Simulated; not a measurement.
Ligand exchange: BH(CH3)F + InH2I → BH(CH3)I + InH2F

Species: BH(CH3)F, singlet; InH2I `[InH2][I]`, singlet; BH(CH3)I, singlet; InH2F `[F][InH2]`, singlet. The partners trade F for I: B–F and In–I bonds give way to B–I and In–F.

Shapes, held fixed at every level: PBE0-D4/def2-TZVP. Programs: an electronic-structure code. The zero-point and thermal change to 298 K, harmonic and unscaled (PBE0-D4/def2-TZVP), is -3.5 kJ/mol.

```tsv
level	kind	ΔH(298 K) (kJ/mol)	less CCSD(T)/def2-TZVPP	core time (sum over the molecules)
HF/def2-SVP	Hartree–Fock	+190.7	+41.6	–
PBE-D4/def2-TZVPP	GGA	+139.1	-10.0	13 s
PBE0-D4/def2-TZVPP	global hybrid	+151.7	+2.6	12 s
wB97M-V/def2-TZVPP	range-separated hybrid	+153.4	+4.3	39 s
wB97X-V/def2-TZVPP	range-separated hybrid	+149.2	+0.1	28 s
MP2/def2-SVP	perturbation theory	+168.0	+18.9	–
CCSD(T)/def2-TZVPP	coupled cluster or CI	+149.1	0.0	1.9 min
```

The highest level, CCSD(T)/def2-TZVPP, gives ΔH(298 K) = +149.1 kJ/mol; the levels span +139.1 to +190.7. The column of differences is taken from that level and isn't an error. No measured value is set beside it here. For atoms past krypton def2 sets carry core potentials with scalar relativity. Correlated rows may include outer-core shells of I, In, which these sets cover unevenly. Core time is wall time times threads, on shared x86 and Arm servers, and rough.

Run times: 28 timed runs behind this (inputs of 4 to 7 atoms) took 0.7 to 51 s of wall time each (median 3.3 s), on 2 threads of AMD EPYC 7R13 (where recorded). Of these: CCSD(T)/def2-SVP single point (4 runs), 0.7 to 1.9 s each; PBE0-D4/def2-TZVP vibrational analysis (4 runs), 18 to 51 s each. This isn't a like-for-like benchmark. Some hosts were shared with other jobs. The program was a development build.
